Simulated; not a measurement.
Basis-set extrapolation for C$_{2}$H$_{6}$AlFO (`C[CH2][Al]([OH])[F]`) (PBE0-D4/def2-TZVP geometry, frozen core). Multiplicity 1, RHF reference.

```json
{"": "HF", "def2-TZVPP": "-495.716362", "def2-QZVPP": "-495.736264"}
{"": "MP2 correlation", "def2-TZVPP": "-0.923266", "def2-QZVPP": "-0.996230"}
{"": "CCSD(T) correlation", "def2-TZVPP": "-0.984798", "def2-QZVPP": "not run"}
```

Energies in hartree. Use E(X) = E(∞) + A·exp(−7.88·√X) for Hartree–Fock and E(X) = E(∞) + B·X^(−2.97) for correlation, with X = 3 and 4, and add CCSD(T) minus MP2 of the smaller set to the MP2 limit.

Problem. What is the CCSD(T) energy at the basis-set limit?

Solution. HF limit: -495.736264 + (-0.019902) × 0.13774 = -495.73901. MP2 limit: -0.996230 + (-0.072964) × 0.74074 = -1.05028. Higher-order term: -0.984798 − (-0.923266) = -0.06153. Total: -496.85082 hartree, 392.9 kJ/mol below CCSD(T)/def2-TZVPP.

Wall times of runs on this molecule (11 atoms): PBE0-D4/def2-TZVPP single point, 2 s; CCSD(T)/def2-TZVPP single point, 1.9 min. They ran on 4 threads of Arm Neoverse V2. The hosts were shared with other jobs. The program was a development build.
